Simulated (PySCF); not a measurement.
B$_{2}$Cl$_{3}$, charge +1, singlet, at a GFN2-xTB geometry (a state made from the parent by changing its charge); DF-PBE/6-31G* in PySCF.

Here is a job for PySCF.
```python
from pyscf import gto, scf, dft

mol = gto.M(
    atom='''
Cl    2.49847408   -0.10345395   -0.02546910
B     0.96574237   -0.36792660   -0.02108770
B    -0.64549359   -0.30433388   -0.00477006
Cl   -0.54010773    1.47254949    0.05522401
Cl   -2.05255717   -1.17137187   -0.02214968
''',
    basis='6-31g*',
    charge=1,
    verbose=4,
)

mf = dft.RKS(mol)
mf.xc = 'pbe'
mf = mf.density_fit(auxbasis='def2-universal-jkfit')
mf.kernel()
```

It wrote (shortened):

```
PySCF version 2.14.0

[INPUT] verbose = 4
[INPUT] num. atoms = 5
[INPUT] num. electrons = 60
[INPUT] charge = 1
[INPUT] spin (= nelec alpha-beta = 2S) = 0
[INPUT] symmetry False subgroup None
[INPUT] Mole.unit = angstrom
[INPUT] Symbol           X                Y                Z      unit          X                Y                Z       unit  Magmom
[INPUT]  1 Cl     2.498474080000  -0.103453950000  -0.025469100000 AA    4.721431740525  -0.195499632004  -0.048129623639 Bohr   0.0
[INPUT]  2 B      0.965742370000  -0.367926600000  -0.021087700000 AA    1.824988586188  -0.695280507942  -0.039849977597 Bohr   0.0
[INPUT]  3 B     -0.645493590000  -0.304333880000  -0.004770060000 AA   -1.219806100262  -0.575107683626  -0.009014106998 Bohr   0.0
[INPUT]  4 Cl    -0.540107730000   1.472549490000   0.055224010000 AA   -1.020655687461   2.782715240968   0.104358254400 Bohr   0.0
[INPUT]  5 Cl    -2.052557170000  -1.171371870000  -0.022149680000 AA   -3.878770906312  -2.213572024320  -0.041856828947 Bohr   0.0

nuclear repulsion = 264.74856141308
number of shells = 36
number of NR pGTOs = 207
number of NR cGTOs = 82
basis = 6-31g*
ecp = {}

******** <class 'pyscf.df.df_jk.DFRKS'> ********
method = DFRKS
initial guess = minao
damping factor = 0
level_shift factor = 0
DIIS = <class 'pyscf.scf.diis.CDIIS'>
diis_start_cycle = 1
diis_space = 8
diis_damp = 0
SCF conv_tol = 1e-09
SCF conv_tol_grad = None
SCF max_cycles = 50
direct_scf = False
XC library pyscf.dft.libxc version 7.1.2
    S. Lehtola, C. Steigemann, M. J. T. Oliveira, and M. A. L. Marques,  SoftwareX 7, 1–5 (2018)
XC functionals = pbe
    J. P. Perdew, K. Burke, and M. Ernzerhof,  Phys. Rev. Lett. 77, 3865 (1996)
    J. P. Perdew, K. Burke, and M. Ernzerhof,  Phys. Rev. Lett. 78, 1396 (1997)
    J. P. Perdew, K. Burke, and M. Ernzerhof,  Phys. Rev. Lett. 77, 3865 (1996)
    J. P. Perdew, K. Burke, and M. Ernzerhof,  Phys. Rev. Lett. 78, 1396 (1997)
radial grids:
    Treutler-Ahlrichs [JCP 102, 346 (1995); DOI:10.1063/1.469408] (M4) radial grids

becke partition: Becke, JCP 88, 2547 (1988); DOI:10.1063/1.454033
pruning grids: <function nwchem_prune>
grids dens level: 3
symmetrized grids: False
atomic radii adjust function: <function treutler_atomic_radii_adjust>
small_rho_cutoff = 0
Set gradient conv threshold to 3.16228e-05
Initial guess from minao.
tot grids = 84736
init E= -1430.39733195326
  HOMO = -0.320289077062446  LUMO = -0.176284400801719  gap/eV = 3.91857
cycle= 1 E= -1429.334101422  delta_E= 1.06  |g|= 0.213  |ddm|= 2.95
  HOMO = -0.458508472147477  LUMO = -0.397407107604684  gap/eV = 1.66265
cycle= 2 E= -1429.25752514464  delta_E= 0.0766  |g|= 0.534  |ddm|= 1.21
  HOMO = -0.475884054975007  LUMO = -0.371870997510118  gap/eV = 2.83034
cycle= 3 E= -1429.35205050042  delta_E= -0.0945  |g|= 0.0585  |ddm|= 0.734
  HOMO = -0.485195431638845  LUMO = -0.371166659280408  gap/eV = 3.10288
cycle= 4 E= -1429.35255393122  delta_E= -0.000503  |g|= 0.0438  |ddm|= 0.166
  HOMO = -0.482285275722314  LUMO = -0.371071980951757  gap/eV = 3.02627
cycle= 5 E= -1429.35323130541  delta_E= -0.000677  |g|= 0.0113  |ddm|= 0.0785
  HOMO = -0.481730898214695  LUMO = -0.370524995456751  gap/eV = 3.02607
cycle= 6 E= -1429.35327158008  delta_E= -4.03e-05  |g|= 0.00314  |ddm|= 0.0239
  HOMO = -0.481894714370334  LUMO = -0.370561601771667  gap/eV = 3.02953
cycle= 7 E= -1429.35327472684  delta_E= -3.15e-06  |g|= 0.00097  |ddm|= 0.00525
  HOMO = -0.481883894731943  LUMO = -0.37054209695843  gap/eV = 3.02976
cycle= 8 E= -1429.35327499493  delta_E= -2.68e-07  |g|= 0.000277  |ddm|= 0.00163
  HOMO = -0.481887153809438  LUMO = -0.370548620137013  gap/eV = 3.02968
cycle= 9 E= -1429.35327501935  delta_E= -2.44e-08  |g|= 2.73e-05  |ddm|= 0.000422
  HOMO = -0.481887859562367  LUMO = -0.370547188186404  gap/eV = 3.02973
cycle= 10 E= -1429.35327501958  delta_E= -2.32e-10  |g|= 6.83e-06  |ddm|= 6.03e-05
  HOMO = -0.481887250521904  LUMO = -0.370547783679458  gap/eV = 3.02970
Extra cycle  E= -1429.35327501957  delta_E= 9.09e-12  |g|= 9.56e-06  |ddm|= 3.09e-05
converged SCF energy = -1429.35327501957
```
